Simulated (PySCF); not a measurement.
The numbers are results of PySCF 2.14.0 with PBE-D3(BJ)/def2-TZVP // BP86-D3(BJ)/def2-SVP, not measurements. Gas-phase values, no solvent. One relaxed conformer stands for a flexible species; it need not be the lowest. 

Reference species: [Hf(OH)2(OCH3)2] (neutral, multiplicity 1).

mean distance from the central atom to its bonded neighbours: 1.945 Å
coordination number: 4

Changed species: [Hf(OH)3(OCH3)] (1 of 4 OH replaced by OCH3; the reference has 2 of 4 OH replaced by OCH3).

**Question.** What does the change do to the mean distance from the central atom to its bonded neighbours and coordination number?

**Answer.** the mean distance from the central atom to its bonded neighbours stays essentially unchanged; the coordination number stays essentially unchanged.
